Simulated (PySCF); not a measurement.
# Telling isomers of C8H11P apart by NMR

- PBE0-D3(BJ)/def2-SVP geometry
- shieldings: GIAO PBE0/pcSseg-1
- program: PySCF
- non-relativistic, fast rotation and ring inversion assumed for equivalent nuclei, gas phase, one computed conformer

Referencing at the same level of theory: 1H (σ = 31.27 ppm) and 13C (σ = 184.41 ppm) against TMS. Splittings of carbon signals by F and P are missing where no couplings were computed. Where no couplings were computed, multiplicities follow the n + 1 count of equivalent neighbours, and m marks all less simple cases (inequivalent or close neighbours, rings, F or P nearby). Shifts are as computed. Against solution values, carbons near 30 ppm lie about +2 ppm off and those near 130 ppm about +5 ppm. Of 1309 compounds with measured shifts, 239 miss one by over three times the rms of a fit or turn the order of signals round; such compounds aren't used in these exercises.

(1) Tabulate the signals of `C=CP1C=CC(C)C=C1`, `CPc1ccc(C)cc1`, `Cc1cpcc(C)c1C`, `C=Cc1c[pH]c(C)c1C` and their relative energies.

(2) What is the quickest way to tell C=CP1C=CC(C)C=C1 from Cc1cpcc(C)c1C?

(3) What is the quickest way to tell Cc1cpcc(C)c1C from C=Cc1c[pH]c(C)c1C?

(4) What is the quickest way to tell C=CP1C=CC(C)C=C1 from C=Cc1c[pH]c(C)c1C?

## Answers

(1) 
| SMILES | carbon types | δC | δH | E rel. (kcal/mol) |
| --- | --- | --- | --- | --- |
| C=CP1C=CC(C)C=C1 | 6×CH 1×CH2 1×CH3 | 149.0, 143.9, 140.9, 132.4, 36.2, 23.8 | 6.51 (m, 1H), 6.29 (m, 2H), 6.27 (m, 1H), 6.05 (m, 1H), 5.99 (m, 2H), 2.82 (m, 1H), 1.02 (d, 3H) | 41.3 |
| CPc1ccc(C)cc1 | 2×C 4×CH 2×CH3 | 143.5, 141.3, 141.0, 134.6, 23.1, 14.1 | 7.62 (m, 2H), 7.26 (m, 2H), 4.28 (m, 1H), 2.37 (s, 3H), 1.16 (m, 3H) | 0.0 |
| Cc1cpcc(C)c1C | 3×C 2×CH 3×CH3 | 163.0, 147.3, 142.3, 27.6, 18.7 | 8.56 (m, 2H), 2.46 (s, 6H), 2.25 (s, 3H) | 2.7 |
| C=Cc1c[pH]c(C)c1C | 3×C 2×CH 1×CH2 2×CH3 | 159.0, 149.6, 144.8, 140.9, 127.8, 123.5, 15.2, 15.2 | 6.72 (m, 1H), 6.71 (m, 1H), 5.92 (m, 1H), 5.47 (m, 1H), 5.45 (m, 1H), 2.15 (m, 3H), 2.07 (s, 3H) | 31.9 |

Energies are electronic energies at PBE0/pcSseg-1 on these geometries, without zero-point or thermal terms, each for the one conformer computed, which needn't be the lowest.

(2) Count the carbon signals: 6 against 5. The first has a terminal =CH2 carbon at 140.9 ppm, the second a substituted aromatic carbon (C) at 147.3 ppm. Their most deshielded carbons lie at 149.0 and 163.0 ppm. In the proton spectra the most deshielded non-exchanging signals are 6.51 (m, 1H) and 8.56 (m, 2H).

(3) Count the carbon signals: 5 against 8. The first has an aromatic CH at 163.0 ppm, the second a terminal =CH2 carbon at 123.5 ppm. Their most deshielded carbons lie at 163.0 and 159.0 ppm. In the proton spectra the most deshielded non-exchanging signals are 8.56 (m, 2H) and 6.72 (m, 1H).

(4) Count the carbon signals: 6 against 8. The first has an allylic sp3 CH at 36.2 ppm, the second a unsaturated ring carbon (C) at 159.0 ppm. Their most deshielded carbons lie at 149.0 and 159.0 ppm.

Timing: 4 timed runs behind this (PBE0/pcSseg-1 NMR shielding; inputs of 20 atoms) took 30 to 72 s of wall time each, on one thread of various Arm Neoverse and Intel Xeon processors (where recorded). Some hosts were shared, so the times are rough.
